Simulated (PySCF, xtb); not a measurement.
Si(Cl)(F)2(NCO) (CClF2NOSi), SMILES O=C=N[Si](F)(F)Cl.

GFN2-xTB in xtb at its own geometry gives an orbital gap of 6.16 eV and a dipole moment of 1.22 D.

Geometry optimised at B3LYP-D3(BJ)/def2-SVP. The structure was generated by enumeration, and PubChem lists no compound with its InChIKey, so it may never have been made. The values are those of a single conformer.

Question: What does PBE/def2-TZVP run with PySCF give? (Estimate from the structure and the level; the computed values follow.)

Answer: gap 6.94 eV (levels -8.18 and -1.24 eV), dipole 0.54 D.
